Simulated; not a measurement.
Reactions of BrGaH$_{3}$N (`[NH2][GaH][Br]`).

Calculated with an electronic-structure code (gas phase, PBE0-D4/def2-TZVP geometries, no zero-point term in ΔE). CCSD(T)/CBS is the MP2 limit (def2-TZVPP, def2-QZVPP) plus CCSD(T) − MP2 in def2-TZVPP, frozen cores. This one scheme is used for every species. DFT in def2-TZVPP. def2 core potentials past Kr. For Br, Ga, Ge, W outer-core shells are correlated without core-valence functions, which leaves a few kJ/mol of doubt a bond. Scalar relativity is left out up to krypton. Each species was taken in one conformer, which may not be the lowest.

```tsv
reaction	B2PLYP (kJ/mol)	PBE0-D4 (kJ/mol)	CCSD(T)/CBS(def2) (kJ/mol)
`[NH2][GaH][Br]` + `[SiH3][O][AlH][O][SiH3]` → `[NH2][GaH][O][SiH3]` + `[SiH3][O][AlH][Br]`	58	57	54
`[NH2][GaH][Br]` + `[F][GeH]([Cl])[O][SiH3]` → `[SiH3][O][GaH][Br]` + `[NH2][GeH]([F])[Cl]`	3	2	5
`[NH2][GaH][Br]` + `[CH3][W](=[O])(=[S])[Cl]` → `[Cl][GaH][Br]` + `[CH3][W]([NH2])(=[O])=[S]`	-22	-30	-23
`[NH2][GaH][Br]` + disilane → `[NH2][GaH][SiH2][SiH3]` + HBr	115	103	108
`[NH2][GaH][Br]` + `COCF` → `[F][GaH][Br]` + `COCN`	-40	-39	-35
```

Largest T1 diagnostic: 0.023, for `[CH3][W](=[O])(=[S])[Cl]`.

Wall-clock times of runs on species here (2 to 12 atoms): PBE0-D4/def2-TZVPP single point (16 runs), 0.5 to 7 s each; PBE0-D4/def2-TZVP vibrational analysis (14 runs), 3.5 s to 4.4 min each. They ran on 2 to 4 threads of various AMD EPYC and Arm Neoverse processors (where recorded). Some hosts were shared, and the program was a development build.
